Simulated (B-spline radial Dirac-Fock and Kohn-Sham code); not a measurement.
**Scattering functions of Cf⁸⁵⁺**

System: the Cf⁸⁵⁺ ion, [Ne] 3s2 3p1.

Model: Dirac-Fock orbitals of the configuration average with a finite nucleus. Program: a B-spline atomic structure program. f₀ is the Fourier transform of the spherical electron density, S the Waller-Hartree incoherent function, and s = sin θ/λ. The electron scattering factor follows from the Mott-Bethe formula f_e = 0.023934 Å⁻¹·(Z − f₀)/s².

```csv
s (Å⁻¹),f₀,S,f_e (Å)
0,13.000,0.000,–
0.05,12.999,0.002,813.770
0.1,12.994,0.008,203.453
0.15,12.987,0.019,90.431
0.2,12.977,0.033,50.874
0.25,12.964,0.052,32.564
0.3,12.948,0.075,22.618
0.35,12.930,0.102,16.621
0.4,12.909,0.132,12.729
0.45,12.884,0.167,10.060
0.5,12.858,0.205,8.151
0.6,12.796,0.292,5.665
0.7,12.724,0.393,4.165
0.8,12.642,0.507,3.192
0.9,12.550,0.633,2.525
1,12.450,0.769,2.048
1.1,12.340,0.914,1.694
1.2,12.223,1.068,1.426
1.4,11.966,1.394,1.051
1.6,11.685,1.738,0.807
1.8,11.383,2.090,0.640
2,11.066,2.443,0.520
2.5,10.238,3.290,0.336
3,9.411,4.047,0.236
3.5,8.631,4.707,0.175
4,7.924,5.287,0.135
5,6.741,6.300,0.087
6,5.804,7.193,0.061
```

f₀ starts at the number of electrons, 13, and has fallen to half at s ≈ 5.26 Å⁻¹. The sum of ⟨r²⟩ over the electrons is 0.07815 bohr². For an ion f_e diverges as s goes to zero, because of the net charge.

Values without a named source are computed, but for edge energies of neutral atoms, which are taken from tables.
